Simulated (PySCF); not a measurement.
PySCF job for C3H5BN2O, SMILES C(/N=C\B(C)O)#N, PBE/def2-TZVP. Coordinates come from a PBE0-D3(BJ)/def2-SVP optimisation. The structure was generated by enumeration; whether it is a known compound was not checked. The values are those of a single conformer.

```python
import numpy as np
from pyscf import gto, scf, dft, lo
from pyscf.data import radii
from pyscf.prop.polarizability import rks as pol

mol = gto.M(
    atom='''
    C    -1.58889996   -0.69674598   -0.00000000
    B    -0.11440531   -1.20281069   -0.00000000
    O     0.13865365   -2.53077661   -0.00000000
    C     1.16584847   -0.23516487    0.00000000
    N     1.21581439    1.04707393   -0.00000000
    C     0.15130022    1.84099186   -0.00000000
    N    -0.68271277    2.65482666    0.00000000
    H    -1.78937102   -0.05423327    0.87377807
    H    -2.30232791   -1.53252474   -0.00000000
    H    -1.78937102   -0.05423327   -0.87377806
    H     1.07456420   -2.76163033    0.00000001
    H     2.16809940   -0.70490219   -0.00000000
    ''',
    basis='def2-TZVP',
    charge=0,
    spin=0,
    symmetry=True,
    max_memory=1600,
    verbose=4,
)
mf = dft.RKS(mol, xc='pbe').density_fit(auxbasis='def2-universal-jkfit')
mf.grids.level = 3
mf.conv_tol = 1e-10
mf.max_cycle = 100
mf.kernel()
mf.analyze()

# [left out here: the lines that compute and print the populations, bond orders and multipoles]
```

Output:

```
[...]
MO #232 (A' #155), energy= 5.93026134652351 occ= 0
MO #233 (A' #156), energy= 6.01411995695827 occ= 0
MO #234 (A' #157), energy= 6.20131391246841 occ= 0
MO #235 (A" #78), energy= 6.26800818799334 occ= 0
MO #236 (A' #158), energy= 6.42474097595867 occ= 0
MO #237 (A" #79), energy= 6.53380528790312 occ= 0
MO #238 (A' #159), energy= 6.56831375369115 occ= 0
MO #239 (A' #160), energy= 6.72979393207826 occ= 0
MO #240 (A' #161), energy= 7.04199162815858 occ= 0
MO #241 (A' #162), energy= 15.2818823666311 occ= 0
MO #242 (A' #163), energy= 22.0705951133165 occ= 0
MO #243 (A' #164), energy= 22.4692534627177 occ= 0
MO #244 (A' #165), energy= 22.9127664396748 occ= 0
MO #245 (A' #166), energy= 31.8352755182301 occ= 0
MO #246 (A' #167), energy= 32.3503914105629 occ= 0
MO #247 (A' #168), energy= 43.1222156628647 occ= 0
 ** Mulliken pop on meta-lowdin orthogonal AOs  **
 ** Mulliken pop  **
pop of  0 C 1s            1.99984
pop of  0 C 2s            1.03211
pop of  0 C 3s            0.00201
pop of  0 C 4s            0.00146
pop of  0 C 5s            0.00008
pop of  0 C 2px           1.17305
pop of  0 C 2py           1.13912
pop of  0 C 2pz           1.11681
pop of  0 C 3px           0.00150
pop of  0 C 3py           0.00258
pop of  0 C 3pz           0.00143
pop of  0 C 4px           0.00063
pop of  0 C 4py           0.00065
pop of  0 C 4pz           0.00011
pop of  0 C 3dxy          0.00049
pop of  0 C 3dyz          0.00101
pop of  0 C 3dz^2         0.00074
pop of  0 C 3dxz          0.00004
pop of  0 C 3dx2-y2       0.00064
pop of  0 C 4dxy          0.00040
pop of  0 C 4dyz          0.00013
pop of  0 C 4dz^2         0.00011
pop of  0 C 4dxz          0.00017
pop of  0 C 4dx2-y2       0.00020
pop of  0 C 4f-3          0.00041
pop of  0 C 4f-2          0.00001
pop of  0 C 4f-1          0.00118
pop of  0 C 4f+0          0.00001
pop of  0 C 4f+1          0.00009
pop of  0 C 4f+2          0.00003
pop of  0 C 4f+3          0.00045
pop of  1 B 1s            1.99957
pop of  1 B 2s            0.77071
pop of  1 B 3s            0.00481
pop of  1 B 4s            0.00042
pop of  1 B 5s            0.00101
pop of  1 B 2px           0.84113
pop of  1 B 2py           0.65821
pop of  1 B 2pz           0.41190
pop of  1 B 3px           0.00683
pop of  1 B 3py           0.01137
pop of  1 B 3pz           0.00228
pop of  1 B 4px           0.00071
pop of  1 B 4py           0.00283
pop of  1 B 4pz           0.00023
pop of  1 B 3dxy          0.00210
pop of  1 B 3dyz          0.00227
pop of  1 B 3dz^2         0.00096
pop of  1 B 3dxz          0.00082
pop of  1 B 3dx2-y2       0.00145
pop of  1 B 4dxy          0.00055
pop of  1 B 4dyz          0.00016
pop of  1 B 4dz^2         0.00020
pop of  1 B 4dxz          0.00015
pop of  1 B 4dx2-y2       0.00095
pop of  1 B 4f-3          0.00046
pop of  1 B 4f-2          0.00009
pop of  1 B 4f-1          0.00050
pop of  1 B 4f+0          0.00034
pop of  1 B 4f+1          0.00060
pop of  1 B 4f+2          0.00008
pop of  1 B 4f+3          0.00030
pop of  2 O 1s            1.99993
pop of  2 O 2s            1.56817
pop of  2 O 3s            0.00317
pop of  2 O 4s            0.00086
pop of  2 O 5s            0.00002
pop of  2 O 2px           1.50355
pop of  2 O 2py           1.64339
pop of  2 O 2pz           1.69181
pop of  2 O 3px           0.00504
pop of  2 O 3py           0.00463
pop of  2 O 3pz           0.00078
pop of  2 O 4px           0.00034
pop of  2 O 4py           0.00017
pop of  2 O 4pz           0.00012
pop of  2 O 3dxy          0.00124
pop of  2 O 3dyz          0.00124
pop of  2 O 3dz^2         0.00300
pop of  2 O 3dxz          0.00093
pop of  2 O 3dx2-y2       0.00451
pop of  2 O 4dxy          0.00010
pop of  2 O 4dyz          0.00006
pop of  2 O 4dz^2         0.00036
pop of  2 O 4dxz          0.00007
pop of  2 O 4dx2-y2       0.00027
pop of  2 O 4f-3          0.00037
pop of  2 O 4f-2          0.00004
pop of  2 O 4f-1          0.00019
pop of  2 O 4f+0          0.00012
pop of  2 O 4f+1          0.00024
pop of  2 O 4f+2          0.00000
pop of  2 O 4f+3          0.00029
pop of  3 C 1s            1.99985
pop of  3 C 2s            1.04356
pop of  3 C 3s            0.00462
pop of  3 C 4s            0.00084
pop of  3 C 5s            0.00012
pop of  3 C 2px           1.15572
pop of  3 C 2py           0.97502
pop of  3 C 2pz           0.82400
pop of  3 C 3px           0.00430
pop of  3 C 3py           0.00872
pop of  3 C 3pz           0.00116
pop of  3 C 4px           0.00040
pop of  3 C 4py           0.00173
pop of  3 C 4pz           0.00007
pop of  3 C 3dxy          0.00238
pop of  3 C 3dyz          0.00131
pop of  3 C 3dz^2         0.00180
pop of  3 C 3dxz          0.00013
pop of  3 C 3dx2-y2       0.00177
pop of  3 C 4dxy          0.00052
pop of  3 C 4dyz          0.00009
pop of  3 C 4dz^2         0.00018
pop of  3 C 4dxz          0.00008
pop of  3 C 4dx2-y2       0.00059
pop of  3 C 4f-3          0.00102
pop of  3 C 4f-2          0.00001
pop of  3 C 4f-1          0.00054
pop of  3 C 4f+0          0.00025
pop of  3 C 4f+1          0.00040
pop of  3 C 4f+2          0.00004
pop of  3 C 4f+3          0.00021
pop of  4 N 1s            1.99989
pop of  4 N 2s            1.32143
pop of  4 N 3s            0.00906
pop of  4 N 4s            0.00051
pop of  4 N 5s            0.00007
pop of  4 N 2px           1.44283
pop of  4 N 2py           1.22181
pop of  4 N 2pz           1.12820
pop of  4 N 3px           0.00699
pop of  4 N 3py           0.00585
pop of  4 N 3pz           0.00112
pop of  4 N 4px           0.00082
pop of  4 N 4py           0.00053
pop of  4 N 4pz           0.00008
pop of  4 N 3dxy          0.00262
pop of  4 N 3dyz          0.00094
pop of  4 N 3dz^2         0.00331
pop of  4 N 3dxz          0.00147
pop of  4 N 3dx2-y2       0.00296
pop of  4 N 4dxy          0.00015
pop of  4 N 4dyz          0.00006
pop of  4 N 4dz^2         0.00028
pop of  4 N 4dxz          0.00008
pop of  4 N 4dx2-y2       0.00013
pop of  4 N 4f-3          0.00101
pop of  4 N 4f-2          0.00006
pop of  4 N 4f-1          0.00032
pop of  4 N 4f+0          0.00016
pop of  4 N 4f+1          0.00017
pop of  4 N 4f+2          0.00004
pop of  4 N 4f+3          0.00032
pop of  5 C 1s            1.99985
pop of  5 C 2s            0.87959
pop of  5 C 3s            0.01129
pop of  5 C 4s            0.00129
pop of  5 C 5s            0.00028
pop of  5 C 2px           0.95042
pop of  5 C 2py           0.96890
pop of  5 C 2pz           0.98418
pop of  5 C 3px           0.01129
pop of  5 C 3py           0.00958
pop of  5 C 3pz           0.00123
pop of  5 C 4px           0.00094
pop of  5 C 4py           0.00070
pop of  5 C 4pz           0.00008
pop of  5 C 3dxy          0.00172
pop of  5 C 3dyz          0.00130
pop of  5 C 3dz^2         0.00065
pop of  5 C 3dxz          0.00086
pop of  5 C 3dx2-y2       0.00361
pop of  5 C 4dxy          0.00015
pop of  5 C 4dyz          0.00008
pop of  5 C 4dz^2         0.00007
pop of  5 C 4dxz          0.00012
pop of  5 C 4dx2-y2       0.00050
pop of  5 C 4f-3          0.00222
pop of  5 C 4f-2          0.00073
pop of  5 C 4f-1          0.00086
pop of  5 C 4f+0          0.00043
pop of  5 C 4f+1          0.00100
pop of  5 C 4f+2          0.00004
pop of  5 C 4f+3          0.00177
pop of  6 N 1s            1.99988
pop of  6 N 2s            1.58318
pop of  6 N 3s            0.01621
pop of  6 N 4s            0.00044
pop of  6 N 5s            0.00012
pop of  6 N 2px           1.31671
pop of  6 N 2py           1.29057
pop of  6 N 2pz           1.01236
pop of  6 N 3px           0.00214
pop of  6 N 3py           0.00187
pop of  6 N 3pz           0.00103
pop of  6 N 4px           0.00093
pop of  6 N 4py           0.00101
pop of  6 N 4pz           0.00008
pop of  6 N 3dxy          0.00731
pop of  6 N 3dyz          0.00122
pop of  6 N 3dz^2         0.00251
pop of  6 N 3dxz          0.00123
pop of  6 N 3dx2-y2       0.00288
pop of  6 N 4dxy          0.00031
pop of  6 N 4dyz          0.00002
pop of  6 N 4dz^2         0.00012
pop of  6 N 4dxz          0.00002
pop of  6 N 4dx2-y2       0.00005
pop of  6 N 4f-3          0.00043
pop of  6 N 4f-2          0.00007
pop of  6 N 4f-1          0.00018
pop of  6 N 4f+0          0.00003
pop of  6 N 4f+1          0.00019
pop of  6 N 4f+2          0.00000
pop of  6 N 4f+3          0.00036
pop of  7 H 1s            0.84192
pop of  7 H 2s            0.00387
pop of  7 H 3s            0.00247
pop of  7 H 2px           0.00014
pop of  7 H 2py           0.00027
pop of  7 H 2pz           0.00032
pop of  8 H 1s            0.85734
pop of  8 H 2s            0.00452
pop of  8 H 3s            0.00247
pop of  8 H 2px           0.00027
pop of  8 H 2py           0.00030
pop of  8 H 2pz           0.00003
pop of  9 H 1s            0.84192
pop of  9 H 2s            0.00387
pop of  9 H 3s            0.00247
pop of  9 H 2px           0.00014
pop of  9 H 2py           0.00027
pop of  9 H 2pz           0.00032
pop of  10 H 1s           0.63507
pop of  10 H 2s           0.00706
pop of  10 H 3s           0.00637
pop of  10 H 2px          0.00082
pop of  10 H 2py          0.00106
pop of  10 H 2pz          0.00139
pop of  11 H 1s           0.87578
pop of  11 H 2s           0.00514
pop of  11 H 3s           0.00282
pop of  11 H 2px          0.00086
pop of  11 H 2py          0.00019
pop of  11 H 2pz          0.00013
 [note: PySCF takes these on meta-Lowdin orbitals]
 ** Mulliken atomic charges  **
charge of    0C =     -0.47750
charge of    1B =      0.27602
charge of    2O =     -0.43499
charge of    3C =     -0.03142
charge of    4N =     -0.15328
charge of    5C =      0.16427
charge of    6N =     -0.24347
charge of    7H =      0.15101
charge of    8H =      0.13506
charge of    9H =      0.15101
charge of   10H =      0.34823
charge of   11H =      0.11508
Dipole moment(X, Y, Z, Debye):  2.26894, -4.09091,  0.00000
Mulliken charges [-0.4231  0.158  -0.3036 -0.1047 -0.0963 -0.1039  0.0188  0.1534  0.134
  0.1534  0.3084  0.1055] spin [0. 0. 0. 0. 0. 0. 0. 0. 0. 0. 0. 0.]
lowdin charges [-0.247  -0.7153  0.264  -0.097   0.2057 -0.3103  0.0616  0.1653  0.1517
  0.1653  0.2087  0.1474] spin [0. 0. 0. 0. 0. 0. 0. 0. 0. 0. 0. 0.]
meta_lowdin charges [-0.4775  0.276  -0.435  -0.0314 -0.1533  0.1643 -0.2435  0.151   0.1351
  0.151   0.3482  0.1151] spin [0. 0. 0. 0. 0. 0. 0. 0. 0. 0. 0. 0.]
IAO charges [-0.5989  0.3497 -0.4681 -0.0729 -0.1853  0.21   -0.2715  0.1801  0.1659
  0.1801  0.3669  0.144 ] spin [0. 0. 0. 0. 0. 0. 0. 0. 0. 0. 0. 0.]
bond order C1-B2: Mayer 1.089, Wiberg (Lowdin) 1.346
bond order C1-O3: Mayer -0.013, Wiberg (Lowdin) 0.117
bond order B2-O3: Mayer 1.443, Wiberg (Lowdin) 2.028
bond order C1-C4: Mayer -0.033, Wiberg (Lowdin) 0.114
bond order B2-C4: Mayer 0.962, Wiberg (Lowdin) 1.114
bond order O3-C4: Mayer 0.008, Wiberg (Lowdin) 0.134
bond order B2-N5: Mayer 0.027, Wiberg (Lowdin) 0.214
bond order C4-N5: Mayer 1.771, Wiberg (Lowdin) 2.072
bond order C4-C6: Mayer 0.034, Wiberg (Lowdin) 0.340
bond order N5-C6: Mayer 1.263, Wiberg (Lowdin) 1.663
bond order C4-N7: Mayer 0.139, Wiberg (Lowdin) 0.128
bond order N5-N7: Mayer 0.052, Wiberg (Lowdin) 0.244
bond order C6-N7: Mayer 2.965, Wiberg (Lowdin) 3.203
bond order C1-H8: Mayer 0.922, Wiberg (Lowdin) 0.835
bond order B2-H8: Mayer 0.035, Wiberg (Lowdin) 0.134
bond order C1-H9: Mayer 0.939, Wiberg (Lowdin) 0.852
bond order B2-H9: Mayer 0.017, Wiberg (Lowdin) 0.127
bond order C1-H10: Mayer 0.922, Wiberg (Lowdin) 0.835
bond order B2-H10: Mayer 0.035, Wiberg (Lowdin) 0.134
bond order B2-H11: Mayer 0.023, Wiberg (Lowdin) 0.149
bond order O3-H11: Mayer 0.872, Wiberg (Lowdin) 0.935
bond order C4-H12: Mayer 0.920, Wiberg (Lowdin) 0.822
dipole / D [ 2.2689 -4.0909  0.    ] traceless quadrupole (Buckingham) / D A [[  5.4528  -3.4184  -0.    ]
 [ -3.4184 -10.4178  -0.    ]
 [ -0.      -0.       4.9649]]
ESP charges [-0.6342  0.4888 -0.558   0.1089 -0.4288  0.6049 -0.5195  0.1604  0.1805
  0.1604  0.3757  0.0609]
Isotropic polarizability 67.8194755564
Polarizability anisotropy 44.4363541717
 [note: in bohr^3; PySCF takes this anisotropy from the diagonal elements alone (xx 68.36, yy 93.20, zz 41.90). In these axes xy is -13.20, so the full, rotation-invariant anisotropy is larger]
```

Self-consistency was reached.

Cost: very roughly 120 core-seconds.
